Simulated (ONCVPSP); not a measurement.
Ra (Z = 88): one change to an ONCV potential, before and after

```json
{
  "Element": "radium",
  "Generator": "ONCVPSP 4.0.1",
  "Type": "optimised norm-conserving Vanderbilt (ONCV)",
  "Functional": "PBE",
  "Relativity": "scalar-relativistic",
  "Frozen core": "[Xe] 4f14 5d10",
  "Valence charge": "10",
  "Reference configuration": "6s2 6p6 7s1.5 (charge +0.5)",
  "Partial waves": "6s+7s: rc 3.05 bohr, ncon 4, nbas 8, qcut 3.5 1/bohr, 2 projectors; 6p: rc 2.10 bohr, ncon 3, nbas 6, qcut 3.8 1/bohr, 1 projector; d scattering state at 0.16 Ha: rc 2.10 bohr, ncon 3, nbas 6, qcut 4.6 1/bohr, local",
  "Local potential": "the d channel",
  "Core correction": "Teter function, fcfact 4.5, rcfact 1.25"
}
```

In the d channel the program set the typed energies aside and used 0.050 Ha.

All-electron outer shells of the reference configuration (PBE, scalar-relativistic, ld1.x):

```tsv
shell	level (eV)	outermost node (bohr)	outermost maximum (bohr)
6s	-37.68	0.86	1.53
6p	-19.26	0.98	1.84
7s	-5.42	1.99	3.95
```

Change: p: rc 2.34.

Cutoffs: the cutoffs (Ha) at which the residual kinetic energy of the hardest occupied pseudo-wave falls to 1 and 0.1 mHa per electron; they do not see the model core or the augmentation charge, which bear on the density cutoff. Errors are all-electron minus pseudo energies relative to the spin-unpolarised reference configuration.

Problem. How do hardness, ghosts and transferability respond?

Solution. The potential gets softer (11 Ha and 27 Ha → 6.5 Ha and 19 Ha); the errors of the 4 common tests hardly move; neither file shows a bound ghost. A larger radius leaves more room for a smooth pseudo-wave, so fewer plane waves are needed.

| quantity | base | changed |
| --- | --- | --- |
| cutoff, loose | 11 Ha | 6.5 Ha |
| cutoff, tight | 27 Ha | 19 Ha |
| loose cutoff by channel | s 3.7 Ha, p 11 Ha | s 3.7 Ha, p 6.5 Ha |
| bound ghosts | none | none |
| GHOST(+) flags under 300 eV | none | none |
| error for 6s2 6p6 7s2, meV [ΔE -2.17 eV] | +0.3 | +0.3 |
| error for 6s2 6p6 7s1, meV [ΔE 3.28 eV] | -0.7 | -0.7 |
| error for 6s2 6p6 7s0, meV [ΔE 13.42 eV] | -5.1 | -4.5 |
| error for 6s2 6p6 6d1 7s0, meV [ΔE 4.91 eV] | -10 | -10 |
| s: phases at 3.10 bohr within 0.05 rad from the reference energy up to (Ha; the scan ends near 5) | 1.7 | 1.7 |
| d: phases at 2.14 bohr within 0.05 rad from the reference energy up to (Ha; the scan ends near 5) | 2.2 | 2.2 |
| rms error of d²Exc/dni dnj with the model core, mHa | 0.80 | 0.70 |

Time and hardware: two timed runs behind this needed 3.1 s of wall time each, on one thread (processor not recorded).
